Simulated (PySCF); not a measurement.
**How methods differ on the excitation energy of At(2+)**

At(2+) [Xe] 4f14 5d10 6s2 6p3 (4S) → At(2+) [Xe] 4f14 5d10 6s1 6p4 (4P), as a difference of total energies. Computed with PySCF 2.14 in x2c-TZVPPall (11s7p6d3f, 83 functions), with the spin-free X2C one-electron Hamiltonian (Gaussian nucleus). Correlated levels: valence: [Xe] 4f14 5d10 frozen. The calculations carry no spin-orbit coupling.

```tsv
method	excitation energy (eV)
UHF	13.650
MP2 (valence)	13.478
SCS-MP2 (valence)	13.442
CCSD (valence)	12.809
CCSD(T) (valence)	12.647
```

Problem. How much does correlation contribute at CCSD(T) (valence)?

Solution. 12.647 − (13.650) = -1.003 eV, measured against UHF.

Spin-orbit coupling is strong in these open shells (close to jj coupling). The scalar numbers leave it out and a first-order estimate fails, so it can dominate the gap to the real levels.

The coupled-cluster amplitudes are large for the upper state (T1 above 0.03 or a double amplitude above 0.15), so a single reference is strained.
